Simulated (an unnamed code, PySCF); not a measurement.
Gas-phase reaction 6 R1 + R2 → P1 + 2 P2 + P3 + 3 P4, each structure at its B3LYP-D3(BJ)/def2-SVP stationary point, reached from a drawn start (curvature not checked).
R1: H2 (SMILES [H][H]), charge 0, multiplicity 1.
P1: H2O (SMILES O), charge 0, multiplicity 1.
P2, HCl (SMILES Cl) (charge 0, multiplicity 1):
```xyz
2

Cl     0.00000     0.00000     0.64477
H      0.00000     0.00000    -0.64477
```
P3: NH3 (SMILES N), charge 0, multiplicity 1.
P4, SiH4 (SMILES [SiH4]) (charge 0, multiplicity 1):
```xyz
5

Si     0.000     0.000     0.000
H      0.861     0.861     0.861
H     -0.861    -0.861     0.861
H     -0.861     0.861    -0.861
H      0.861    -0.861    -0.861
```
R2: Cl2H7NOSi3 (SMILES [SiH3]N[Si](Cl)(Cl)O[SiH3]), charge 0, multiplicity 1.

P less R. No zero-point or thermal terms. One arrangement of each flexible species, with no search for the lowest.

Cores are frozen in the correlated methods.

Programs: the unnamed code with Gaussian orbitals; PySCF for the D3/D4 terms. No computed number here is a measurement.

| level | reaction energy (kcal/mol) |
|---|---|
| HF/cc-pV(D+d)Z | 60.44 |
| BLYP/def2-TZVPP | 81.21 |
| BLYP-D4/def2-TZVPP | 98.09 |
| B3LYP-D4/def2-TZVPP | 96.05 |
| PBE0/def2-TZVPP | 82.51 |
| PBE0-D3(BJ)/def2-TZVPP | 89.10 |
| MP2/cc-pV(D+d)Z | … |
| SCS-MP2/cc-pV(D+d)Z | … |
| SCS-MP2/cc-pV(Q+d)Z | … |

Task: Complete the blanks.

Result: 
- MP2/cc-pV(D+d)Z, reaction energy (kcal/mol): 84.35
- SCS-MP2/cc-pV(D+d)Z, reaction energy (kcal/mol): 78.48
- SCS-MP2/cc-pV(Q+d)Z, reaction energy (kcal/mol): 100.11
